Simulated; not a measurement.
Relative stability

Two isomers of CH4AlFSi, closed shell, relaxed at PBE0-D4/def2-TZVP (vibrations not checked).

A:

```
8
angstrom
F -1.9164 0.4257 1.2933
Si -0.3595 0.5943 0.9137
C 0.0007 0.1656 -0.8893
Al 0.6950 -1.3435 0.1431
H 0.0426 1.9356 1.4196
H -0.6838 0.2780 -1.7291
H 0.9246 0.7381 -1.1044
H 1.2969 -2.7938 -0.0469
```

B:

| atom | x (Å) | y (Å) | z (Å) |
| --- | --- | --- | --- |
| C1 | -0.1272 | 1.7308 | -0.1439 |
| Si2 | -0.1829 | 0.2787 | 0.7720 |
| Al3 | 0.2438 | -1.7783 | -0.4065 |
| F4 | 0.1993 | -3.1941 | 0.4419 |
| H5 | -0.3013 | 2.7186 | 0.2705 |
| H6 | 0.0912 | 1.7169 | -1.2071 |
| H7 | -0.4881 | 0.3797 | 2.2226 |
| H8 | 0.5652 | -1.8523 | -1.9494 |

Basis: def2-TZVPP; cores frozen in the correlated methods. B3LYP uses VWN-RPA correlation.

(1) Which structure is lower at CCSD(T), and by how much? (An estimate is asked for; the value comes from the calculation.)

T1 diagnostic: at most 0.015. The restricted Hartree–Fock reference is unstable towards an unrestricted one at one or more of these structures.

Answers

(1) The calculation gives: B, by 61.6 kJ/mol (electronic energy, against the other). By their contacts, A is CH₄AlFSi ([F][SiH]1[CH2][AlH]1) and B is CH₄AlFSi ([CH2][SiH][AlH][F]).

All methods give the same order:

```
   method  E(B) − E(A) (kJ/mol)
   PBE-D4                 -49.1
r2SCAN-D4                 -46.4
  PBE0-D4                 -40.8
 B3LYP-D4                 -61.6
  wB97M-V                 -41.7
       HF                 -55.4
      MP2                 -55.3
     CCSD                 -57.9
  CCSD(T)                 -61.6
```

Labels in which every atom is bracketed show which atoms are joined, not bond orders.

Wall time of the runs with 8 atoms in the input: PBE-D4/def2-TZVPP (2 runs), 0.85 to 1.8 s each; B3LYP-D4/def2-TZVPP (2 runs), 1.1 to 2.4 s each; PBE0-D4/def2-TZVPP (2 runs), 1.2 to 2.9 s each; r2SCAN-D4/def2-TZVPP (2 runs), 1.4 to 3.7 s each; wB97M-V/def2-TZVPP (2 runs), 3.3 to 7 s each; CCSD(T)/def2-TZVPP (2 runs), 18 to 44 s each. They ran on 2 threads of AMD EPYC 7B13 or AMD EPYC 9R45. Each time covers all that its run computed. The hosts were shared with other jobs. The program was a development build.
